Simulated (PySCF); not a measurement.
# Computed structure and properties of [La(CN)4]−

System: [La(CN)4]− (singlet); start: template (Td). Method: PySCF 2.14.0, RKS PBE0, La lcecp-1-SVP with ECP46, C def2-SVP, N def2-SVP; non-relativistic Hamiltonian with scalar-relativistic core potentials where named; density fitting; no spin-orbit coupling.

Input of the relaxation:

```python
mol = gto.M(atom='''
La     0.00000    -0.00000    -0.00000
C      1.46990     1.46990     1.46990
N      2.14540     2.14540     2.14540
C     -1.46990    -1.46990     1.46990
N     -2.14540    -2.14540     2.14540
C      1.46990    -1.46990    -1.46990
N      2.14540    -2.14540    -2.14540
C     -1.46990     1.46990    -1.46990
N     -2.14540     2.14540    -2.14540''',
    basis={'La': 'lcecp-1-SVP', 'C': 'def2-SVP', 'N': 'def2-SVP'},
    ecp={'La': 'lcecp-1-SVP'},
    charge=-1, spin=0)
mf = dft.RKS(mol, xc='PBE0')
mf.grids.atom_grid = (50, 194)  # f atoms: unpruned, at least (60, 302)
mf = mf.density_fit()  # fitting sets: La AutoAux, C def2-universal-JKFIT, N def2-universal-JKFIT
mf.conv_tol = 1e-08; mf.max_cycle = 55
mf.kernel(dm0)  # dm0: converged density of the start geometry
# quasi-Newton relaxation in Cartesian coordinates to a largest gradient under 0.00045 Eh/bohr, steps kept in the point group
```

Run from Python with OMP_NUM_THREADS=4; the lines above give its settings. Where DIIS fails, smearing, a level shift and second-order steps follow.
It took 66 s on 4 threads of Intel(R) Xeon(R) Processor @ 2.50GHz (Skylake/Cascade Lake) (shared host), from the converged density of the start.

Course of the relaxation:

| step | energy above end (eV) | largest force component within the symmetry (eV/Å) |
| --- | --- | --- |
| 0 | 0.0020 | 0.191 |
| 1 | 0.0019 | 0.189 |
| 2 | 0.0001 | 0.008 |
| 3 | 0.0000 | 0.008 |
| 4 | 0.0000 | 0.001 |

Relaxed geometry (Td):

```xyz
9

La    0.0000    0.0000    0.0000
C     1.4736    1.4736    1.4736
N     2.1477    2.1477    2.1477
C    -1.4736   -1.4736    1.4736
N    -2.1477   -2.1477    2.1477
C     1.4736   -1.4736   -1.4736
N     2.1477   -2.1477   -2.1477
C    -1.4736    1.4736   -1.4736
N    -2.1477    2.1477   -2.1477
```

| contact | Å |
| --- | --- |
| La1–C2 (CN) | 2.552 |
| La1–C4 (CN) | 2.552 |
| La1–C6 (CN) | 2.552 |
| La1–C8 (CN) | 2.552 |

On the finer grid (75, 302):

```yaml
HOMO: -5.90 eV
LUMO: 0.93 eV
Dipole_about_the_centre_of_mass: 0.00 D
Set_of_Mulliken_populations_of_La1_outside_the_core_potential: s 2.21, p 6.24, d 1.16, f 0.04
D3_BJ_dispersion_energy_not_in_the_energies: -0.226 eV
```

| atom | Mulliken (e) | Löwdin (e) | spin (e) |
| --- | --- | --- | --- |
| La1 | 1.35 | 0.60 | 0.00 |
| C2 | -0.39 | -0.29 | 0.00 |
| N3 | -0.20 | -0.11 | 0.00 |
| C4 | -0.39 | -0.29 | 0.00 |
| N5 | -0.20 | -0.11 | 0.00 |
| C6 | -0.39 | -0.29 | 0.00 |
| N7 | -0.20 | -0.11 | 0.00 |
| C8 | -0.39 | -0.29 | 0.00 |
| N9 | -0.20 | -0.11 | 0.00 |

The large-core potential holds the 4f shell empty.

On the grid (50, 194), as all that follows. Harmonic modes: a minimum within the noise of the softest modes; lowest 47 cm⁻¹ (negative: unstable), highest 2273 cm⁻¹, zero-point energy 0.744 eV.

Taking off one CN (charge -1, singlet; the rest: singlet) in vacuum, both parts rigid, costs 4.56 eV; the small basis without counterpoise inflates it.

Rigid scan of CN along the line from its metal, all other atoms held (where the atom bridges, its other bond changes as well):

distance to C2 (Å), energy (eV) and a bar:
```
     2.25      0.487 #######
     2.35      0.191 ###
     2.45      0.043 #
     2.55      0.000 
     2.65      0.034 
     2.75      0.121 ##
     2.95      0.392 #####
     3.25      0.893 ############
     3.65      1.545 #####################
     4.15      2.206 ##############################
```

One start shape was tried, so this needn't be the lowest isomer.
